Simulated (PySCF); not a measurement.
PySCF was given this input:
```python
from pyscf import gto, scf, dft
from pyscf.prop import polarizability

mol = gto.M(
    atom='''
Si   -0.173983    0.458369    0.184562
C     1.565465   -0.269902   -0.038713
O    -1.323867   -0.553635   -0.368900
H    -0.397832    1.625983   -0.656551
H    -0.389348    0.731492    1.610249
H     1.713503   -1.161687    0.566309
H     2.329065    0.445080    0.249722
H     1.749830   -0.544005   -1.074306
H    -1.371316   -1.465537   -0.095823
''',
    basis='6-31g*',
    charge=0,
    spin=0,
    verbose=4,
)

mf = dft.RKS(mol)
mf.xc = 'b3lyp'
mf.kernel()
alpha = mf.Polarizability().polarizability()[2, 2]
print('alpha_zz =', alpha)
```

Task: What dipole moment does B3LYP/6-31G*, polarisability run with PySCF give?

Result: 1.80 D

Task: What HOMO energy does B3LYP/6-31G*, polarisability give?

Result: -7.84 eV

Task: Estimate the HOMO-LUMO gap that B3LYP/6-31G*, polarisability returns for this input.

Result: 8.71 eV

Task: What is the computed nuclear repulsion energy (B3LYP/6-31G*, polarisability)?

Result: 117.3147 Eh

Task: Roughly what does it cost on one core?

Result: very roughly 13 core-seconds.
